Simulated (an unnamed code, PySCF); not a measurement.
## Dy(C7H7) in two programs

Dy(C7H7) (singlet in the valence; each metal's 4f electrons, 9 of them, lie in its core potential, out of spins and levels), relaxed with PySCF 2.14.0, RKS PBE0, Dy lcecp-1-SVP with ECP55, C def2-SVP, H def2-SVP; non-relativistic Hamiltonian with scalar-relativistic core potentials where named; density fitting; no spin-orbit coupling:

```xyz
15

Dy    0.0000    0.0000   -0.4458
C     1.6491    0.0000    1.3085
C     1.0282    1.2893    1.3085
C    -0.3669    1.6077    1.3085
C    -1.4858    0.7155    1.3085
C    -1.4858   -0.7155    1.3085
C    -0.3670   -1.6077    1.3085
C     1.0282   -1.2893    1.3085
H     2.7410    0.0000    1.2516
H     1.7090    2.1430    1.2516
H    -0.6099    2.6723    1.2516
H    -2.4695    1.1893    1.2516
H    -2.4695   -1.1892    1.2516
H    -0.6100   -2.6723    1.2516
H     1.7089   -2.1430    1.2516
```

There the HOMO–LUMO gap is 2.38 eV. The 4f levels lie in the core potential and are missing.

The same geometry by the unnamed code (PBE, PAW with the 4f shell of lanthanides and the 5f shell of actinides in the valence, a periodic box with 9 Å of vacuum; gaps over both spins; site moments in spheres, but by Gaussian weights under spin-orbit coupling, so that the two can't be compared; unpaired electrons at the start: 5, along z under spin-orbit coupling; the open shells may stand above their lowest state):

| spin-orbit coupling | U on f (eV) | gap (eV) | spin moment on Dy1 (μB) | orbital moment of its f shell (μB) | largest force component (eV/Å) |
| --- | --- | --- | --- | --- | --- |
| without | 5 | 0.86 | 4.85 | – | 0.27 |

Q: What does the run without spin-orbit coupling and with U = 0 eV give?

A: gap (eV): 0.57, spin moment on Dy1 (μB): 4.60, largest force component (eV/Å): 0.67. It took 97 s on 4 threads of Arm Neoverse V2, on a shared host, peak memory 1.6 GiB.

Semilocal functionals tend to give orbital moments well under those of Hund's rules.

Without U the plane-wave gap ends on 4f levels, which the Gaussian run lacks; U moves filled and empty 4f levels apart, though the lowest empty ones can remain 4f.

The spin-orbit runs use fully relativistic datasets of their own, so changes of a few hundredths of an eV needn't come from the coupling.

An lcecp potential fixes the number of 4f electrons, so in runs with it no electron can move into or out of that shell.
